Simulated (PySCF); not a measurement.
Species: [W(CN)(CO)5]-, C6NO5W (charge -1 and singlet state).
Geometry (PBE0-D3(BJ)/def2-SVP, Å), atoms numbered from 1 in this order:
```
atom  x, y, z in Å
W1     0.0047   -0.0036   -0.0639
C2    -0.0191   -0.0136    2.1437
N3    -0.0353   -0.0179    3.3117
C4     0.0244    0.0051   -2.0810
O5     0.0351    0.0101   -3.2415
C6     2.0614   -0.0006    0.0020
O7     3.2114    0.0017    0.0301
C8    -2.0528   -0.0071   -0.0404
O9    -3.2031   -0.0098   -0.0392
C10   -0.0016    2.0529   -0.0031
O11   -0.0078    3.2029    0.0248
C12    0.0063   -2.0609   -0.0201
O13    0.0072   -3.2111   -0.0010
```

Computed at PBE0/pcSseg-1 (def2-TZVP on W) (PySCF, non-relativistic but for the core potentials past Kr), with Q(14N) = 0.02044 b, Q(17O) = −0.0256 b: N3, 14N (I = 1): χzz = -4.525 MHz, η = 0.000; O7, 17O (I = 5/2): χzz = 0.927 MHz, η = 0.726.

Where would the pure quadrupole (NQR) lines of 14N at N3 fall for the rigid, isolated species?

From ν± = (3/4)|χ|(1 ± η/3) and ν0 = |χ|η/2: ν+ 3.393 MHz, ν− 3.393 MHz (nitrogen bonded to C).

Find the zero-field quadrupole resonance frequencies of 17O at O7.

From the eigenvalues of H = χ/[4I(2I − 1)] × [3Iz² − I(I + 1) + η(Ix² − Iy²)], steps between neighbouring levels, labelled as for η = 0: ±1/2↔±3/2 0.203 MHz, ±3/2↔±5/2 0.257 MHz (oxygen bonded to C).

In a crystal, neighbours and librations shift these lines. Atoms past krypton carry effective core potentials; spin–orbit coupling is left out. The pcSseg-1 basis has no diffuse functions, a weakness for an anion. With a basis this small, the couplings can be 20 % off.

These values come from a run that also computed NMR shieldings. Time: 3.0 min wall (with the writing of density and orbital grids); peak memory 1.4 GiB. Hardware: one thread of an AMD EPYC, on a shared host.
